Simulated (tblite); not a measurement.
Compound: C3H11PSi2 (charge -1 and doublet state).
SMILES with atom numbers: `[CH2-:1][CH:2][CH2:3][Si@H:4]([SiH3:5])[PH2:6]` (hydrogens: H7, H8 on C1; H9 on C2; H10, H11 on C3; H12 on Si4; H13, H14, H15 on Si5; H16, H17 on P6)

Computed with GFN2-xTB (tblite), gas phase: L-BFGS steps from a force-field or distance-geometry start until the largest atomic force falls under 0.01 eV/Å.

At the end of the run (lengths in Å): C1–C2 1.328, Si4–Si5 2.377, Si4–H12 1.579, C3–Si4 1.964, P6–H16 1.374, Si4–P6 2.278, C2–C3 1.464, C1–C2–C3 126.2°, C2–C3–Si4 110.6°, C3–Si4–Si5 99.3°, Si5–Si4–P6 102.0°, C1–C2–C3–Si4 107°, C2–C3–Si4–Si5 159°, H12–Si4–P6–H16 -108°, H10–C3–C2–C1 -13°.

Problem. These geometries were met on the way; a selection of coordinates is given. Order them by energy above the end point, lowest first.
A. C1–C2 1.323, Si4–Si5 2.356, Si4–H12 1.556, C3–Si4 1.970, P6–H16 1.392, Si4–P6 2.318, C2–C3 1.488, C1–C2–C3 123.6°, C2–C3–Si4 117.0°, C3–Si4–Si5 94.9°, Si5–Si4–P6 108.8°, C1–C2–C3–Si4 161°, C2–C3–Si4–Si5 155°, H12–Si4–P6–H16 -64°, H10–C3–C2–C1 40°
B. C1–C2 1.515, Si4–Si5 2.226, Si4–H12 1.477, C3–Si4 1.871, P6–H16 1.456, Si4–P6 2.202, C2–C3 1.539, C1–C2–C3 108.7°, C2–C3–Si4 110.5°, C3–Si4–Si5 109.4°, Si5–Si4–P6 107.7°, C1–C2–C3–Si4 180°, C2–C3–Si4–Si5 171°, H12–Si4–P6–H16 -40°, H10–C3–C2–C1 64°
C. C1–C2 1.338, Si4–Si5 2.283, Si4–H12 1.482, C3–Si4 1.916, P6–H16 1.416, Si4–P6 2.277, C2–C3 1.454, C1–C2–C3 116.5°, C2–C3–Si4 116.6°, C3–Si4–Si5 105.4°, Si5–Si4–P6 101.6°, C1–C2–C3–Si4 178°, C2–C3–Si4–Si5 154°, H12–Si4–P6–H16 -24°, H10–C3–C2–C1 40°
D. C1–C2 1.334, Si4–Si5 2.278, Si4–H12 1.511, C3–Si4 1.984, P6–H16 1.404, Si4–P6 2.249, C2–C3 1.498, C1–C2–C3 123.6°, C2–C3–Si4 122.0°, C3–Si4–Si5 101.9°, Si5–Si4–P6 105.8°, C1–C2–C3–Si4 178°, C2–C3–Si4–Si5 153°, H12–Si4–P6–H16 -38°, H10–C3–C2–C1 46°
E. C1–C2 1.326, Si4–Si5 2.389, Si4–H12 1.601, C3–Si4 1.922, P6–H16 1.372, Si4–P6 2.304, C2–C3 1.473, C1–C2–C3 126.1°, C2–C3–Si4 115.0°, C3–Si4–Si5 94.3°, Si5–Si4–P6 102.2°, C1–C2–C3–Si4 157°, C2–C3–Si4–Si5 153°, H12–Si4–P6–H16 -70°, H10–C3–C2–C1 31°

Solution. E (0.358 eV), A (0.583 eV), D (0.938 eV), C (1.532 eV), B (3.194 eV).

```csv
step,E above end (eV),"rms distance from the end, all atoms (Å)",largest force (eV/Å),rms shift of all bonds from the end (Å)
36,0.358,0.568,0.499,0.016
26,0.583,0.650,0.280,0.018
10,0.938,0.731,0.731,0.040
4,1.532,0.747,1.496,0.044
0,3.194,0.782,3.486,0.081
```

Rows stand in the order of the answer.

Run time: the GFN2-xTB geometry optimisation behind this (17 atoms in its input) took 1.3 s of wall time on one thread of Arm Neoverse V1, with a peak memory of 0.17 GiB. The host was shared with other jobs.
